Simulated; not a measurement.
```yaml
crystal:
  periodic: [false, false, false]
  atoms:
    - {symbol: Pt, position_ang: [-0.870263, -0.878292, -0.012255]}
    - {symbol: P, position_ang: [1.433506, -0.790895, -0.096932]}
    - {symbol: C, position_ang: [2.326619, -1.273960, 1.445441]}
    - {symbol: C, position_ang: [2.374309, -1.693249, -1.399877]}
    - {symbol: C, position_ang: [1.951415, 0.994200, -0.354833]}
    - {symbol: C, position_ang: [0.998820, 1.938162, 0.390901]}
    - {symbol: P, position_ang: [-0.781069, 1.425045, 0.094328]}
    - {symbol: C, position_ang: [-1.236045, 2.336979, -1.445517]}
    - {symbol: C, position_ang: [-1.714421, 2.343553, 1.390600]}
    - {symbol: H, position_ang: [3.424642, -1.139193, 1.357511]}
    - {symbol: H, position_ang: [2.099081, -2.336105, 1.663698]}
    - {symbol: H, position_ang: [1.942561, -0.668443, 2.289779]}
    - {symbol: H, position_ang: [3.466030, -1.504946, -1.339839]}
    - {symbol: H, position_ang: [1.995771, -1.385580, -2.394239]}
    - {symbol: H, position_ang: [2.181271, -2.777988, -1.283171]}
    - {symbol: H, position_ang: [1.897139, 1.173991, -1.450334]}
    - {symbol: H, position_ang: [3.009185, 1.148728, -0.052235]}
    - {symbol: H, position_ang: [1.159717, 3.000151, 0.106723]}
    - {symbol: H, position_ang: [1.160669, 1.866918, 1.488267]}
    - {symbol: H, position_ang: [-1.104246, 3.433926, -1.341601]}
    - {symbol: H, position_ang: [-0.615143, 1.964061, -2.283667]}
    - {symbol: H, position_ang: [-2.293912, 2.111330, -1.685955]}
    - {symbol: H, position_ang: [-1.534701, 3.437524, 1.349080]}
    - {symbol: H, position_ang: [-2.794325, 2.140858, 1.247447]}
    - {symbol: H, position_ang: [-1.424847, 1.954427, 2.386285]}
    - {symbol: C, position_ang: [-2.974172, -0.919029, 0.127382]}
    - {symbol: H, position_ang: [-3.266637, -0.822722, 1.198177]}
    - {symbol: H, position_ang: [-3.393478, -1.875228, -0.247482]}
    - {symbol: H, position_ang: [-3.468904, -0.091301, -0.428920]}
    - {symbol: C, position_ang: [-0.954188, -2.978049, -0.150806]}
    - {symbol: H, position_ang: [-1.362922, -3.251139, -1.149458]}
    - {symbol: H, position_ang: [-1.651510, -3.383524, 0.613386]}
    - {symbol: H, position_ang: [0.020046, -3.500210, -0.031883]}
basis:
  gaussian: {orbitals: def2-TZVP}
total_charge: 1
magnetization: {spin_polarized: true, initial_magnetization: 1}
hamiltonian: {xc: pbe0, dispersion: d4}
scf: {omitted_lower_state_checks: [starts]}
output: {orbitals: {seedname: orbitals}}
```

```sh
$ dft run in.yaml --threads 6 --pin off --events-out ev --progress --plain --max-ram 7833MiB
```

(1) Does this run fit into the memory that it is given?

Results:

(1) No. It has 494 basis functions, and the program plans for 8.24 GiB where 7.64 GiB are given.

The PBE0-D4/def2-TZVP single point behind this (33 atoms in its input) lasted 9.5 s of wall time on 6 threads of Intel Xeon at 2.7 GHz. The host was shared, so the time is rough. The program was a development build.
